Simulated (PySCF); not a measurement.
PySCF input:

```python
from pyscf import gto, scf, mp, cc as ccmod

mol = gto.M(
    atom='''
    Si   -0.00000000   -0.00000000   -1.16885582
    S     0.00000000    0.00000000    1.02274885
    ''',
    basis='cc-pvdz',
    charge=0,
    spin=2,
    symmetry='C2v',
    verbose=4,
)

mf = scf.UHF(mol)
mf.conv_tol = 1e-10
mf.max_cycle = 100
mf.kernel()
mp2 = mp.MP2(mf, frozen=10).run()
cc = ccmod.CCSD(mf, frozen=10)
cc.max_cycle = 100
cc.kernel()
et = cc.ccsd_t()
print(f'E(CCSD(T)) = {cc.e_tot + et:.9f}')
```

What final total energy does it print?

-686.58920 Eh (CCSD(T)/cc-pVDZ).

This is an excited triplet: the UHF converges to the σ→π* ³Π state, which need not be the lowest triplet at this geometry. The ground state of SiS is a singlet.
